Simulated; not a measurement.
Two structures of CH7NO2Si, closed shell, reached by relaxing down either side of one saddle point (PBE0-D4/def2-TZVP). Energies are electronic, without zero-point energy. Program: an electronic-structure code. Basis: def2-TZVPP and def2-QZVPP. Cores are frozen in the correlated methods. Extrapolation: Hartree–Fock as exp(−7.88 √X), correlation as X^−2.97. First:

```
atom    x (Å)    y (Å)    z (Å)
  H1   1.6962  -1.2269  -0.5133
 Si2   0.7269  -0.7854   0.5074
  C3  -0.8346   0.0873  -0.2635
  N4  -1.9810  -0.6013  -0.1053
  O5  -0.8241   1.1646  -0.8497
  H6   0.8463   1.6015  -0.8467
  O7   1.7783   1.4198  -0.5968
  H8   1.2881  -0.0278   1.6463
  H9   0.1194  -2.0258   1.0950
 H10  -2.8379  -0.2251  -0.4814
 H11  -1.9945  -1.4834   0.3738
 H12   2.0169   2.1023   0.0339
```

Second:

| atom | x (Å) | y (Å) | z (Å) |
| --- | --- | --- | --- |
| H1 | 2.0550 | 0.4694 | -0.7693 |
| Si2 | 0.7548 | -1.1700 | 0.4767 |
| C3 | -0.7651 | -0.1257 | -0.0592 |
| N4 | -1.9879 | -0.6180 | -0.1451 |
| O5 | -0.6780 | 1.0975 | -0.5100 |
| H6 | 0.2835 | 1.3659 | -0.5688 |
| O7 | 1.9042 | 1.4385 | -0.8006 |
| H8 | 0.9934 | -0.3278 | 1.7129 |
| H9 | -0.0622 | -2.2928 | 1.0781 |
| H10 | -2.7300 | -0.0929 | -0.5839 |
| H11 | -2.1750 | -1.5313 | 0.2276 |
| H12 | 2.4073 | 1.7872 | -0.0586 |

Task: Which bonds change from the first to the second?

Result: CH₅NOSi ([NH2][C]([O])[SiH3]) + H₂O → CH₅NOSi ([NH2][C]([OH])[SiH2]) + H₂O; bonds formed: H1–O7, O5–H6; bonds broken: H1–Si2, H6–O7.

Task: Give the saddle point's structure and its height above each. (Judge from chemistry; the value comes from the calculation.)

Result: The calculation gives: 1.754 eV above the first and 0.483 eV above the second (CCSD(T) at an estimated basis limit (MP2 extrapolated from triple and quadruple zeta, plus CCSD(T) − MP2 in triple zeta)).
```csv
atom,x (Å),y (Å),z (Å)
H1,1.8463,0.2723,-0.3177
Si2,0.8208,-0.9574,0.6459
C3,-0.7379,-0.0187,-0.1002
N4,-1.9683,-0.5122,-0.0328
O5,-0.5899,1.0893,-0.6905
H6,0.6306,1.3291,-0.8333
O7,1.7942,1.2882,-0.9101
H8,0.5291,-0.6745,2.0963
H9,0.3585,-2.3826,0.5059
H10,-2.7418,-0.0143,-0.4501
H11,-2.1356,-1.3832,0.4372
H12,2.1939,1.9639,-0.3508
```

No T1 diagnostic of these runs exceeds 0.017.

Labels in which every atom is bracketed show which atoms are joined, not bond orders.

For scale, one of the runs: CCSD(T)/def2-TZVPP, 264 basis functions, launched by `dft run in.yaml --threads 8 --pin off --events-out ev --progress --plain --max-ram 19148MiB`. Hardware: 8 CPU threads of an Arm Neoverse V1, shared host. Wall time 2.4 min; peak host memory 6.7 GiB.
